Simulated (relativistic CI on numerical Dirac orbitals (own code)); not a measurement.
## Db XIII: computed level list

Computed by Dirac-Coulomb-Breit CI, separate exchange-only KLI orbitals for each configuration, model QED (radiative potential, 1s self-energy scaled to tabulated hydrogen-like ionisation energies), unscaled Slater integrals (own radial code, finite nucleus).

Configurations in the expansion (outside the closed core [Xe] 4f14 5d10 6p6): 5f7 6s2, 5f9, 5f8 6s, 5f6 6s2 7s, 5f5 6s2 7s2, 5f7 7s2. Levels of other configurations are missing.

```csv
No.,Configuration,Term,J,E (eV),%,Next component (%),Landé g,jj configuration (%)
41,5f7 6s2,2P°,3/2,11.3392,23,15 4D°,1.401,5f5/2^5 5f7/2^2 (41)
42,5f7 6s2,4H°,9/2,11.4519,23,21 6G°,1.052,5f5/2^4 5f7/2^3 (75)
43,5f7 6s2,4F°,5/2,11.6923,21,17 6F°,1.016,5f5/2^4 5f7/2^3 (53)
44,5f7 6s2,6F°,3/2,11.6944,40,21 6G°,0.838,5f5/2^4 5f7/2^3 (61)
45,5f7 6s2,4G°,7/2,11.9113,23,16 4H°,1.009,5f5/2^4 5f7/2^3 (65)
46,5f7 6s2,2I°,11/2,11.9283,22,19 4I°,1.048,5f5/2^4 5f7/2^3 (71)
47,5f7 6s2,4L°,17/2,12.0149,32,25 4N°,1.039,5f5/2^4 5f7/2^3 (48)
48,5f7 6s2,6H°,15/2,12.0790,29,20 2K°,1.105,5f5/2^4 5f7/2^3 (87)
49,5f7 6s2,6F°,9/2,12.1459,19,17 4G°,1.198,5f5/2^3 5f7/2^4 (58)
50,5f7 6s2,4K°,15/2,12.2529,33,32 4I°,1.098,5f5/2^4 5f7/2^3 (90)
51,5f7 6s2,4I°,13/2,12.2708,25,21 4H°,1.082,5f5/2^4 5f7/2^3 (75)
52,5f7 6s2,6G°,7/2,12.3218,23,20 4G°,1.029,5f5/2^4 5f7/2^3 (67)
53,5f7 6s2,2H°,9/2,12.4123,23,22 4I°,0.999,5f5/2^4 5f7/2^3 (73)
54,5f7 6s2,4H°,11/2,12.4345,26,19 4G°,1.104,5f5/2^4 5f7/2^3 (66)
55,5f7 6s2,4L°,19/2,12.5529,37,20 2M°,1.068,5f5/2^4 5f7/2^3 (74)
56,5f7 6s2,4D°,3/2,12.5735,50,16 4F°,1.048,5f5/2^3 5f7/2^4 (46)
57,5f7 6s2,4I°,13/2,12.6202,46,24 2I°,1.076,5f5/2^4 5f7/2^3 (82)
58,5f7 6s2,4D°,1/2,12.6576,80,13 2P°,0.113,5f5/2^4 5f7/2^3 (57)
59,5f7 6s2,4G°,9/2,12.6605,30,24 4H°,1.057,5f5/2^4 5f7/2^3 (83)
60,5f7 6s2,4L°,17/2,12.7068,25,24 2L°,1.051,5f5/2^4 5f7/2^3 (80)
61,5f7 6s2,4L°,13/2,12.7251,21,17 4H°,1.032,5f5/2^4 5f7/2^3 (67)
62,5f7 6s2,4G°,7/2,12.8329,24,18 4H°,1.073,5f5/2^4 5f7/2^3 (53)
63,5f7 6s2,2F°,5/2,12.8751,21,15 6P°,1.035,5f5/2^3 5f7/2^4 (45)
64,5f7 6s2,4G°,11/2,12.9148,25,20 4H°,1.159,5f5/2^3 5f7/2^4 (58)
65,5f7 6s2,4G°,5/2,13.1437,49,13 2F°,0.871,5f5/2^4 5f7/2^3 (48)
66,5f7 6s2,4K°,11/2,13.3212,26,15 2H°,1.056,5f5/2^4 5f7/2^3 (51)
67,5f7 6s2,4L°,19/2,13.4146,40,23 4N°,1.062,5f5/2^3 5f7/2^4 (61)
68,5f7 6s2,4G°,7/2,13.4172,33,21 2G°,0.994,5f5/2^4 5f7/2^3 (59)
69,5f7 6s2,4L°,17/2,13.4236,31,25 2L°,1.064,5f5/2^4 5f7/2^3 (62)
70,5f7 6s2,2I°,13/2,13.5733,29,20 4H°,1.142,5f5/2^3 5f7/2^4 (56)
71,5f7 6s2,4D°,5/2,13.6280,43,24 4P°,1.292,5f5/2^4 5f7/2^3 (83)
72,5f7 6s2,4K°,13/2,13.6753,29,24 2I°,1.034,5f5/2^4 5f7/2^3 (53)
73,5f7 6s2,4D°,3/2,13.7152,25,20 4F°,1.071,5f5/2^3 5f7/2^4 (55)
74,5f7 6s2,4K°,15/2,13.7772,25,24 4I°,1.072,5f5/2^4 5f7/2^3 (57)
75,5f7 6s2,2Q°,23/2,13.9250,57,39 4N°,1.028,5f5/2^3 5f7/2^4 (95)
76,5f7 6s2,2G°,7/2,13.9655,19,17 6F°,1.082,5f5/2^3 5f7/2^4 (45)
77,5f7 6s2,4F°,9/2,14.1564,27,20 4G°,1.143,5f5/2^4 5f7/2^3 (52)
78,5f7 6s2,2L°,15/2,14.1807,23,22 2K°,1.056,5f5/2^4 5f7/2^3 (62)
79,5f7 6s2,6F°,1/2,14.1895,43,39 4D°,0.109,5f5/2^3 5f7/2^4 (73)
80,5f7 6s2,4I°,9/2,14.4442,23,22 4G°,1.007,5f5/2^3 5f7/2^4 (66)
81,5f7 6s2,2N°,21/2,14.4446,43,41 4N°,1.052,5f5/2^3 5f7/2^4 (82)
82,5f7 6s2,4K°,17/2,14.4722,39,37 4L°,1.093,5f5/2^3 5f7/2^4 (50)
83,5f7 6s2,4K°,11/2,14.6174,25,25 4I°,1.022,5f5/2^3 5f7/2^4 (68)
84,5f7 6s2,4L°,13/2,14.6390,29,27 4H°,1.027,5f5/2^3 5f7/2^4 (89)
85,5f7 6s2,4I°,9/2,14.6479,24,21 4G°,1.027,5f5/2^3 5f7/2^4 (57)
86,5f7 6s2,2Q°,25/2,14.6628,100,,1.038,5f5/2^3 5f7/2^4 (100)
87,5f7 6s2,4D°,7/2,14.8247,24,13 6H°,1.172,5f5/2^3 5f7/2^4 (65)
88,5f7 6s2,4G°,5/2,14.8602,41,32 4D°,0.909,5f5/2^3 5f7/2^4 (66)
89,5f7 6s2,4F°,3/2,14.8769,31,24 2D°,0.909,5f5/2^4 5f7/2^3 (47)
90,5f7 6s2,4L°,17/2,14.9776,33,30 2L°,1.024,5f5/2^3 5f7/2^4 (56)
91,5f7 6s2,2L°,15/2,14.9851,30,16 4I°,1.039,5f5/2^3 5f7/2^4 (68)
92,5f7 6s2,2I°,13/2,15.1152,25,17 6H°,1.139,5f5/2^3 5f7/2^4 (59)
93,5f7 6s2,2F°,5/2,15.1254,36,20 4G°,0.846,5f5/2^3 5f7/2^4 (65)
94,5f7 6s2,4H°,11/2,15.1685,21,19 2H°,1.120,5f5/2^3 5f7/2^4 (54)
95,5f7 6s2,4D°,1/2,15.2229,53,32 2P°,0.496,5f5/2^3 5f7/2^4 (43)
96,5f7 6s2,4H°,7/2,15.2785,39,25 2G°,0.906,5f5/2^4 5f7/2^3 (55)
97,5f7 6s2,4I°,9/2,15.3705,24,22 2G°,1.046,5f5/2^3 5f7/2^4 (64)
98,5f7 6s2,4H°,13/2,15.4594,29,29 4K°,1.024,5f5/2^3 5f7/2^4 (80)
99,5f7 6s2,4L°,19/2,15.4677,50,31 2M°,1.086,5f5/2^4 5f7/2^3 (51)
100,5f7 6s2,4K°,11/2,15.5168,24,21 4H°,1.009,5f5/2^3 5f7/2^4 (52)
101,5f7 6s2,4D°,7/2,15.5514,32,13 4G°,1.227,5f5/2^4 5f7/2^3 (41)
102,5f7 6s2,2I°,11/2,15.5882,27,24 4G°,1.080,5f5/2^4 5f7/2^3 (54)
103,5f7 6s2,4G°,5/2,15.6647,39,28 2F°,0.861,5f5/2^3 5f7/2^4 (49)
104,5f7 6s2,4M°,15/2,15.7913,26,20 4K°,1.043,5f5/2^3 5f7/2^4 (82)
105,5f7 6s2,4F°,9/2,15.8610,24,20 2G°,1.112,5f5/2^3 5f7/2^4 (63)
106,5f7 6s2,4I°,9/2,15.9986,45,15 4H°,0.922,5f5/2^3 5f7/2^4 (65)
107,5f7 6s2,4D°,3/2,16.0191,28,22 4F°,1.228,5f5/2^3 5f7/2^4 (53)
108,5f7 6s2,2O°,21/2,16.0557,51,49 4M°,1.045,5f5/2^3 5f7/2^4 (100)
109,5f7 6s2,4I°,11/2,16.0888,22,21 2H°,1.033,5f5/2^3 5f7/2^4 (73)
110,5f7 6s2,4G°,7/2,16.1063,34,26 2G°,0.973,5f5/2^3 5f7/2^4 (62)
```

Energies count from the lowest computed level; ° marks odd parity. Filled j subshells are mostly left out of the jj labels.

The mean weight of the leading LS term, summed over parents, in these 70 levels is 33 %, and that of the leading jj configuration (from the same eigenvectors) 64 %, so jj coupling describes them better and the LS labels are nominal.

At this charge energies of transitions that change n are usually good to better than 1 %, and those within a shell (Δn = 0) to a few per cent. Terms inside the open d or f shell come out 10 to 20 % too wide with unscaled integrals. Levels and lines within the n = 5 or 6 shells can be off by up to 10 % or somewhat more, and those that change n by about 2 %, since core polarisation is missing.

LS names give the leading component of a level, which can be under half, so a name can repeat, a term be missing and a line seem to break the LS rules.

The calculation behind this took 1.4 s of wall time on one thread (processor not recorded).
